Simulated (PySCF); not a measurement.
The aim was a calculation of C₅H₁₁BrSi (SMILES C=C[Si](C)(Br)CC), singlet, geometry from GFN2-xTB with CASSCF(4,6)/STO-3G in PySCF.

Here is a job for PySCF.
```python
from pyscf import gto, scf, mcscf
import numpy

mol = gto.M(
    atom='''
C    -0.95929616   -0.39358774    2.85315441
C    -0.37834142   -0.80597413    1.73760306
Si    0.04739136    0.30554653    0.27728250
C    -0.91367246    1.94034075    0.26920251
Br   -0.59091780   -0.83598180   -1.56430019
C     1.92912852    0.54914664    0.11365530
C     2.53449624    1.27279644    1.31106282
H    -1.18047435   -1.06237036    3.67049421
H    -1.24526770    0.63539576    3.00058788
H    -0.12046002   -1.85499955    1.64642108
H    -0.71159141    2.51077710   -0.63386375
H    -1.98491104    1.76318154    0.31278560
H    -0.64368187    2.55957811    1.11913834
H     2.41388591   -0.42301568    0.00065968
H     2.15267465    1.10947216   -0.79676713
H     3.61228635    1.37161322    1.19647519
H     2.33900875    0.72507188    2.23109641
H     2.11328615    2.27067592    1.41345597
''',
    basis='sto-3g',
    verbose=4,
)

mf = scf.RHF(mol)
mf.kernel()
mc = mcscf.CASSCF(mf, 4, 6)
mc.fix_spin_(ss=0.0)
mc.kernel()
occ = numpy.linalg.eigvalsh(mc.fcisolver.make_rdm1(mc.ci, mc.ncas, mc.nelecas))[::-1]
ss = mc.fcisolver.spin_square(mc.ci, mc.ncas, mc.nelecas)[0]
print('natural occupations', occ.round(4), ' <S^2>', round(ss, 4))
```

What the program printed (banner, timings and long lists left out):

```
PySCF version 2.14.0

[INPUT] verbose = 4
[INPUT] num. atoms = 18
[INPUT] num. electrons = 90
[INPUT] charge = 0
[INPUT] spin (= nelec alpha-beta = 2S) = 0
[INPUT] symmetry False subgroup None
[INPUT] Mole.unit = angstrom
[INPUT] Symbol           X                Y                Z      unit          X                Y                Z       unit  Magmom
[...]
nuclear repulsion = 595.208856777921
number of shells = 39
number of NR pGTOs = 189
number of NR cGTOs = 63
basis = sto-3g
ecp = {}

******** <class 'pyscf.scf.hf.RHF'> ********
method = RHF
initial guess = minao
damping factor = 0
level_shift factor = 0
DIIS = <class 'pyscf.scf.diis.CDIIS'>
diis_start_cycle = 1
diis_space = 8
diis_damp = 0
SCF conv_tol = 1e-09
SCF conv_tol_grad = None
SCF max_cycles = 50
direct_scf = True
direct_scf_tol = 1e-13
Set gradient conv threshold to 3.16228e-05
Initial guess from minao.
init E= -3020.71171884221
[...]
cycle= 1 E= -3023.68560984196  delta_E= -2.97  |g|= 0.36  |ddm|= 4.89
[...]
cycle= 2 E= -3023.76470608282  delta_E= -0.0791  |g|= 0.102  |ddm|= 0.92
[...]
cycle= 3 E= -3023.7694640369  delta_E= -0.00476  |g|= 0.0394  |ddm|= 0.23
[...]
cycle= 4 E= -3023.77008199407  delta_E= -0.000618  |g|= 0.00896  |ddm|= 0.0693
[...]
cycle= 5 E= -3023.77011466125  delta_E= -3.27e-05  |g|= 0.00186  |ddm|= 0.0163
[...]
cycle= 6 E= -3023.77011727425  delta_E= -2.61e-06  |g|= 0.000633  |ddm|= 0.00508
[...]
cycle= 7 E= -3023.77011752297  delta_E= -2.49e-07  |g|= 0.000164  |ddm|= 0.00155
[...]
cycle= 8 E= -3023.77011754079  delta_E= -1.78e-08  |g|= 3.11e-05  |ddm|= 0.00044
[...]
cycle= 9 E= -3023.7701175415  delta_E= -7.06e-10  |g|= 5.4e-06  |ddm|= 9.21e-05
[...]
Extra cycle  E= -3023.77011754154  delta_E= -4.37e-11  |g|= 2.15e-06  |ddm|= 1.03e-05
converged SCF energy = -3023.77011754154

******** <class 'pyscf.mcscf.mc1step.CASSCF'> ********
CAS (3e+3e, 4o), ncore = 42, nvir = 17
max_cycle_macro = 50
max_cycle_micro = 4
conv_tol = 1e-07
conv_tol_grad = None
orbital rotation max_stepsize = 0.02
orbital rotation threshold for CI restart = 0.01
augmented hessian ah_max_cycle = 30
augmented hessian ah_conv_tol = 1e-12
augmented hessian ah_linear dependence = 1e-14
augmented hessian ah_level shift = 1e-08
augmented hessian ah_start_tol = 2.5
augmented hessian ah_start_cycle = 3
augmented hessian ah_grad_trust_region = 3
kf_trust_region = 3
kf_interval = 4
ci_response_space = 4
ci_grad_trust_region = 3
with_dep4 0
natorb = False
canonicalization = True
sorting_mo_energy = False
[...]
CASCI E = -3023.78088099003  S^2 = 0.0000000
[...]
macro iter  14 (  7 JK    2 micro), CASSCF E = -3023.81238868724  dE = -8.18106600e-05  S^2 = 0.0000000
               |grad[o]|=0.000828  |grad[c]|=0.00221  |ddm|=0.000228  |maxRot[o]|=0.0699
macro iter  15 (  7 JK    2 micro), CASSCF E = -3023.81248436970  dE = -9.56824597e-05  S^2 = 0.0000000
               |grad[o]|=0.000972  |grad[c]|=0.00202  |ddm|=0.000262  |maxRot[o]|=0.0699
macro iter  16 (  7 JK    2 micro), CASSCF E = -3023.81259127911  dE = -1.06909408e-04  S^2 = 0.0000000
               |grad[o]|=0.00112  |grad[c]|=0.00165  |ddm|=0.000289  |maxRot[o]|=0.0699
macro iter  17 (  7 JK    2 micro), CASSCF E = -3023.81270477484  dE = -1.13495727e-04  S^2 = 0.0000000
               |grad[o]|=0.00124  |grad[c]|=0.00114  |ddm|=0.000304  |maxRot[o]|=0.0699
macro iter  18 (  7 JK    2 micro), CASSCF E = -3023.81281813547  dE = -1.13360636e-04  S^2 = 0.0000000
               |grad[o]|=0.00131  |grad[c]|=0.000587  |ddm|=0.000303  |maxRot[o]|=0.0699
macro iter  19 (  7 JK    2 micro), CASSCF E = -3023.81292294816  dE = -1.04812683e-04  S^2 = 0.0000000
               |grad[o]|=0.00131  |grad[c]|=0.000515  |ddm|=0.000281  |maxRot[o]|=0.0699
macro iter  20 (  7 JK    2 micro), CASSCF E = -3023.81301006411  dE = -8.71159586e-05  S^2 = 0.0000000
               |grad[o]|=0.0012  |grad[c]|=0.00106  |ddm|=0.000242  |maxRot[o]|=0.0699
macro iter  21 (  7 JK    2 micro), CASSCF E = -3023.81307076230  dE = -6.06981880e-05  S^2 = 0.0000000
               |grad[o]|=0.000972  |grad[c]|=0.00161  |ddm|=0.000195  |maxRot[o]|=0.0699
macro iter  22 (  6 JK    2 micro), CASSCF E = -3023.81309386405  dE = -2.31017475e-05  S^2 = 0.0000000
               |grad[o]|=0.000621  |grad[c]|=0.00105  |ddm|=0.000103  |maxRot[o]|= 0.05
macro iter  23 (  4 JK    1 micro), CASSCF E = -3023.81309840536  dE = -4.54130668e-06  S^2 = 0.0000000
               |grad[o]|=0.000283  |grad[c]|=0.000563  |ddm|=4.64e-05  |maxRot[o]|=0.0323
macro iter  24 (  1 JK    1 micro), CASSCF E = -3023.81309840548  dE = -1.19598553e-10  S^2 = 0.0000000
               |grad[o]|=2.74e-05  |grad[c]|=1.23e-05  |ddm|=1.32e-05  |maxRot[o]|=    0
1-step CASSCF converged in  24 macro (200 JK  53 micro) steps
CASSCF canonicalization
Density matrix diagonal elements [1.8878489  1.99692922 1.99876894 0.11645294]
CASSCF energy = -3023.81309840548
CASCI E = -3023.81309840548  E(CI) = -7.02762828150071  S^2 = 0.0000000
natural occupations [2.     1.9986 1.8849 0.1165]  <S^2> 0.0
```

**Question.** Diagnose this run.

**Answer.** The numbers of orbitals and electrons are swapped; PySCF takes orbitals first. The run ends without an error, but with the wrong result: -3023.81310 Eh against -3023.83168 Eh for the correct input (11.66 kcal/mol). Mend: CASSCF(mf, 6, 4).
```diff
 mf.kernel()
-mc = mcscf.CASSCF(mf, 4, 6)
+mc = mcscf.CASSCF(mf, 6, 4)
 mc.fix_spin_(ss=0.0)
```
